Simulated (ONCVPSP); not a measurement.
# Scattering properties, ONCV potential for Rh (Z = 45)

rhodium, optimised norm-conserving Vanderbilt (ONCV), made with ONCVPSP 4.0.1 (LDA (Perdew-Wang 92), scalar-relativistic). Core [Ar] 3d10, reference 4s2 4p6 4d7 (charge +2). Waves: 4s: rc 1.10 bohr, ncon 4, nbas 8, qcut 6.9 1/bohr, 2 projectors, debl 1.4 Ha; 4p: rc 1.05 bohr, ncon 4, nbas 7, qcut 8.2 1/bohr, 2 projectors, debl 3.5 Ha; 4d: rc 1.95 bohr, ncon 4, nbas 9, qcut 7.5 1/bohr, 2 projectors, debl 0.7 Ha. Local part: polynomial inside 0.85 bohr (lpopt 5, dvloc0 2 Ha). Core correction: none.

In the s channel the program set the typed energies aside and used -3.805, 0.250 Ha. In the d channel the program set the typed energies aside and used -0.955, 0.250 Ha.

The phase is arctan(r·R′/R) of the radial function R(r), unwrapped; energies in Ha, scanned from -5 to 5 Ha. A pole is an energy at which the radial function vanishes at the test radius. The pseudo phase is shifted by a multiple of π to meet the all-electron one at the reference energy, and phase errors are pseudo minus all-electron; the curves can meet again beyond the range given. Levels narrower than the energy grid can be missing from the lists of poles.

Problem. For each channel, where are the poles, and over which energies does the pseudopotential scatter like the atom?

Solution.

```json
{"channel": "s", "radius (bohr)": "1.11", "reference energy (Ha)": "-3.81", "poles, all-electron": "0.21", "poles, pseudo": "0.21, 4.99", "unbroken range about the reference energy with phases within 0.05 rad": "below 4.6", "phase error 1 Ha above the reference energy (rad)": "-0.000"}
{"channel": "p", "radius (bohr)": "1.07", "reference energy (Ha)": "-2.62", "poles, all-electron": "3.01", "poles, pseudo": "3.00", "unbroken range about the reference energy with phases within 0.05 rad": "the whole range", "phase error 1 Ha above the reference energy (rad)": "-0.000"}
{"channel": "d", "radius (bohr)": "1.98", "reference energy (Ha)": "-0.96", "poles, all-electron": "-0.45", "poles, pseudo": "-0.45", "unbroken range about the reference energy with phases within 0.05 rad": "the whole range", "phase error 1 Ha above the reference energy (rad)": "+0.000"}
```

Note: no bound ghost flagged; GHOST(+) flagged for s at 133.6 eV.

Phases in the s channel:

```csv
E (Ha),all-electron,pseudo
-4.96,-0.725,-0.726
-4.48,-0.953,-0.953
-4.00,-1.111,-1.111
-3.52,-1.224,-1.224
-3.04,-1.306,-1.306
-2.56,-1.369,-1.369
-2.08,-1.420,-1.420
-1.60,-1.461,-1.461
-1.12,-1.495,-1.495
-0.64,-1.525,-1.525
-0.16,-1.552,-1.552
0.32,-1.576,-1.576
0.80,-1.598,-1.598
1.28,-1.620,-1.620
1.76,-1.640,-1.640
2.24,-1.661,-1.661
2.72,-1.681,-1.682
3.20,-1.703,-1.705
3.68,-1.725,-1.730
4.16,-1.750,-1.763
4.64,-1.777,-1.831
```

Time and hardware: the ONCVPSP run behind this took 4.8 s of wall time on one thread (processor not recorded).
